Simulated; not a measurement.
Polarisabilities and homonuclear dispersion coefficients (atomic units). Method: non-relativistic Kohn-Sham, LDA (Slater exchange, Perdew-Wang correlation), spin-unpolarised, spherical densities, point nucleus; computed with a radial shooting solver on a logarithmic mesh with Libxc functionals. Response by self-consistent Sternheimer equations with the Hartree and adiabatic LDA kernel. "Uncoupled" leaves out the induced potential. Quadrupole and octupole values are given only where no p, d or f shell is open. The Sternheimer factor gamma scales a distant field gradient at the nucleus by 1 - gamma.

species,configuration,alpha1 (bohr^3),"alpha1, uncoupled",alpha2 (bohr^5),alpha3 (bohr^7),C6,C8,Sternheimer gamma,recommended alpha1
K,[Ar] 4s1,260.5,326.8,6401,228800,3313,471100,-8.61,289.7 +/- 0.3
K+,[Ar],5.744,8.887,18.27,123.3,24.69,434.9,-20.1,-
K2+,[Ne] 3s2 3p5,4.015,6.415,-,-,13.74,-,-,-
K3+,[Ne] 3s2 3p4,3.019,4.956,-,-,8.222,-,-,-
K4+,[Ne] 3s2 3p3,2.386,4.000,-,-,5.151,-,-,-
K5+,[Ne] 3s2 3p2,1.961,3.328,-,-,3.332,-,-,-
K6+,[Ne] 3s2 3p1,1.669,2.829,-,-,2.218,-,-,-

Recommended values: Schwerdtfeger and Nagle, table of static dipole polarisabilities (2023 update), measured or computed.

Beside tabulated values, note that spin-unpolarised runs miss the spin-polarisation part of the exchange energy of open shells.

Time and hardware: 7 timed runs behind this took 0.27 to 0.35 s of wall time each (median 0.29 s), on one thread (processor not recorded).
